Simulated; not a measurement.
## Nudged elastic band run: Cl$_{2}$FGeH$_{3}$S

input.yaml

```yaml
crystal:
  periodic: [false, false, false]
  atoms:
    - { symbol: Ge, position_ang: [-0.145619, 0.315005, -0.22182] }
    - { symbol: F, position_ang: [-0.0785, 0.145111, 1.489818] }
    - { symbol: Cl, position_ang: [1.844188, 0.459703, -0.930979] }
    - { symbol: H, position_ang: [-0.952714, 1.558169, -0.533187] }
    - { symbol: Cl, position_ang: [-1.092444, -1.433575, -0.972704] }
    - { symbol: S, position_ang: [1.68147, -2.75129, 1.442953] }
    - { symbol: H, position_ang: [0.508714, -3.276836, 1.061629] }
    - { symbol: H, position_ang: [1.088005, -1.758187, 2.11649] }
basis:
  gaussian: { orbitals: def2-SVP }
hamiltonian:
  xc: { name: BHLYP }
  dispersion: d4
neb:
  order_check: false
  images: 5
  f_tol: 0.05
  max_iterations: 60
  final_atoms:
    - { symbol: Ge, position_ang: [0.32617495, -0.48384233, -0.45745186] }
    - { symbol: F, position_ang: [-0.03898631, -0.10145475, 2.8414406] }
    - { symbol: Cl, position_ang: [1.84514024, 0.39895319, -1.67796845] }
    - { symbol: H, position_ang: [-0.39321642, 0.60069965, 0.31443705] }
    - { symbol: Cl, position_ang: [-1.07674591, -1.52570586, -1.70109314] }
    - { symbol: S, position_ang: [1.35393765, -2.02144315, 0.78873953] }
    - { symbol: H, position_ang: [0.29492182, -2.84676678, 0.7769131] }
    - { symbol: H, position_ang: [0.54187398, -0.76233997, 2.56718316] }
  initial_path:
    images:
      - { positions_ang: [[-0.145619, 0.315005, -0.22182], [-0.0785, 0.145111, 1.489818], [1.844188, 0.459703, -0.930979], [-0.952714, 1.558169, -0.533187], [-1.092444, -1.433575, -0.972704], [1.68147, -2.75129, 1.442953], [0.508714, -3.276836, 1.061629], [1.088005, -1.758187, 2.11649]] }
      - { positions_ang: [[-0.0988344, 0.21153008, -0.14335799], [-0.04671042, 0.09054325, 1.67431637], [1.92280832, 0.31137674, -0.87013605], [-0.88238351, 1.46364446, -0.51551411], [-1.08083399, -1.55545449, -0.89345046], [1.56621902, -2.50898747, 1.22196187], [0.52256989, -3.24352677, 0.92714342], [0.9502651, -1.51102581, 2.05123695]] }
      - { positions_ang: [[-0.0520498, 0.10805517, -0.06489597], [-0.01492085, 0.03597551, 1.85881474], [2.00142864, 0.16305048, -0.8092931], [-0.81205302, 1.36911992, -0.49784122], [-1.06922398, -1.67733399, -0.81419691], [1.45096804, -2.26668494, 1.00097074], [0.53642578, -3.21021753, 0.79265784], [0.81252519, -1.26386462, 1.98598389]] }
      - { positions_ang: [[-0.0052652, 0.00458025, 0.01356604], [0.01686873, -0.01859224, 2.0433131], [2.08004896, 0.01472421, -0.74845015], [-0.74172254, 1.27459538, -0.48016833], [-1.05761397, -1.79921348, -0.73494337], [1.33571706, -2.0243824, 0.77997961], [0.55028167, -3.1769083, 0.65817225], [0.67478529, -1.01670343, 1.92073084]] }
      - { positions_ang: [[0.10521485, -0.15822728, -0.14343992], [-0.00174962, -0.04621308, 2.3093556], [2.00174606, 0.14280054, -1.05828958], [-0.62555383, 1.04996347, -0.21529987], [-1.06399128, -1.70804427, -1.05699329], [1.34179059, -2.02340265, 0.78289959], [0.46516172, -3.06686113, 0.69775254], [0.63048152, -0.93191561, 2.13621494]] }
      - { positions_ang: [[0.2156949, -0.3210348, -0.30044589], [-0.02036796, -0.07383391, 2.5753981], [1.92344315, 0.27087687, -1.36812901], [-0.50938513, 0.82533156, 0.04956859], [-1.07036859, -1.61687507, -1.37904322], [1.34786412, -2.0224229, 0.78581956], [0.38004177, -2.95681395, 0.73733282], [0.58617775, -0.84712779, 2.35169905]] }
      - { positions_ang: [[0.32617495, -0.48384233, -0.45745186], [-0.03898631, -0.10145475, 2.8414406], [1.84514024, 0.39895319, -1.67796845], [-0.39321642, 0.60069965, 0.31443705], [-1.07674591, -1.52570586, -1.70109314], [1.35393765, -2.02144315, 0.78873953], [0.29492182, -2.84676678, 0.7769131], [0.54187398, -0.76233997, 2.56718316]] }
```

Command:

```bash
$ dft run input.yaml --threads 4 --pin off --max-ram 5120MiB --backend cpu --events-out ev --progress --plain --runs-dir out
```

Output, in part (warnings, iteration lines, the closing report on the highest movable image, with atoms numbered from 0):

```
NEB end point (image 0): max|allowed force component| = 2.758e-2 eV/Å (the criterion of neb.relax_end_points is 1.000e-2)
NEB end point (image 6): max|allowed force component| = 1.633e-2 eV/Å (the criterion of neb.relax_end_points is 1.000e-2)
NEB iter   1: max|band force component| = 3.730e0 eV/Å  barrier→ = 3.6858 eV  barrier← = 3.4869 eV  Δτ_max = 0.2000 Å  (186 SCF iters)
NEB iter   2: max|band force component| = 1.608e0 eV/Å  barrier→ = 2.2618 eV  barrier← = 2.0629 eV  Δτ_max = 0.2000 Å  (156 SCF iters)
NEB iter   3: max|band force component| = 9.931e-1 eV/Å  barrier→ = 1.5735 eV  barrier← = 1.3747 eV  Δτ_max = 0.1965 Å  (154 SCF iters)
NEB iter   4: max|band force component| = 8.086e-1 eV/Å  barrier→ = 1.5704 eV  barrier← = 1.3715 eV  Δτ_max = 0.1247 Å  (153 SCF iters)
NEB iter   5: max|band force component| = 6.244e-1 eV/Å  barrier→ = 1.5502 eV  barrier← = 1.3513 eV  CI = image 3  Δτ_max = 0.1952 Å  (153 SCF iters)
NEB iter   6: max|band force component| = 5.221e-1 eV/Å  barrier→ = 1.5395 eV  barrier← = 1.3407 eV  CI = image 3  Δτ_max = 0.0855 Å  (153 SCF iters)
NEB iter   7: max|band force component| = 1.574e-1 eV/Å  barrier→ = 1.5219 eV  barrier← = 1.3231 eV  CI = image 3  Δτ_max = 0.0290 Å  (158 SCF iters)
NEB iter   8: max|band force component| = 7.723e-2 eV/Å  barrier→ = 1.5191 eV  barrier← = 1.3202 eV  CI = image 3  Δτ_max = 0.0135 Å  (143 SCF iters)
NEB iter   9: max|band force component| = 4.335e-2 eV/Å  barrier→ = 1.5177 eV  barrier← = 1.3188 eV  CI = image 3  Δτ_max = 0.0000 Å  (267 SCF iters)
Total energy: -95144.55113245 eV, -3496.4977628245 hartree
Atom 0 at     0.178787    -0.248978    -0.088227 Å, force     0.010521     0.036097     0.037734 eV/Å
Atom 1 at     0.005367    -0.099444     1.895579 Å, force    -0.023565     0.040052    -0.025774 eV/Å
Atom 2 at     1.977252     0.354740    -1.120198 Å, force    -0.006207     0.001706     0.000096 eV/Å
Atom 3 at    -0.633799     1.034596    -0.100642 Å, force    -0.001481    -0.010873     0.012320 eV/Å
Atom 4 at    -1.129538    -1.621060    -1.130649 Å, force    -0.001051    -0.021461    -0.025212 eV/Å
Atom 5 at     1.406066    -2.106618     1.040343 Å, force    -0.013708    -0.019359    -0.001824 eV/Å
Atom 6 at     0.383549    -2.972761     0.975902 Å, force    -0.005119    -0.004567     0.010026 eV/Å
Atom 7 at     0.665416    -1.082376     1.980091 Å, force     0.040609    -0.021596    -0.007366 eV/Å
Dipole moment:    -0.095703    -0.188262     0.251155 e Å
```

It converged. A vibrational analysis at the climbing image gives one clearly imaginary mode, 1069i cm⁻¹, and a faint second one (21i cm⁻¹) that may be numerical noise or a soft torsion: probably a first-order saddle point. The orbitals stay closed-shell, which can raise the energy where a bond breaks towards radicals; this wasn't checked here.

Final band (atoms are numbered from 1 in the order of the input):

```json
{"image": "0", "path coordinate (Å)": "0.00", "energy (eV)": "0.00", "Ge1–F2 (Å)": "1.72", "S6–H8 (Å)": "1.34", "Ge1–S6 (Å)": "3.94"}
{"image": "1", "path coordinate (Å)": "0.58", "energy (eV)": "0.13", "Ge1–F2 (Å)": "1.73", "S6–H8 (Å)": "1.34", "Ge1–S6 (Å)": "3.41"}
{"image": "2", "path coordinate (Å)": "1.16", "energy (eV)": "0.68", "Ge1–F2 (Å)": "1.78", "S6–H8 (Å)": "1.36", "Ge1–S6 (Å)": "2.86"}
{"image": "3", "path coordinate (Å)": "1.75", "energy (eV)": "1.52", "Ge1–F2 (Å)": "2.00", "S6–H8 (Å)": "1.58", "Ge1–S6 (Å)": "2.50"}
{"image": "4", "path coordinate (Å)": "2.32", "energy (eV)": "0.85", "Ge1–F2 (Å)": "2.44", "S6–H8 (Å)": "1.94", "Ge1–S6 (Å)": "2.32"}
{"image": "5", "path coordinate (Å)": "2.89", "energy (eV)": "0.35", "Ge1–F2 (Å)": "2.89", "S6–H8 (Å)": "2.14", "Ge1–S6 (Å)": "2.25"}
{"image": "6", "path coordinate (Å)": "3.46", "energy (eV)": "0.20", "Ge1–F2 (Å)": "3.34", "S6–H8 (Å)": "2.33", "Ge1–S6 (Å)": "2.23"}
```

Run time: 110 s on 4 threads of Arm Neoverse V1 (shared host), peak memory 0.33 GiB.
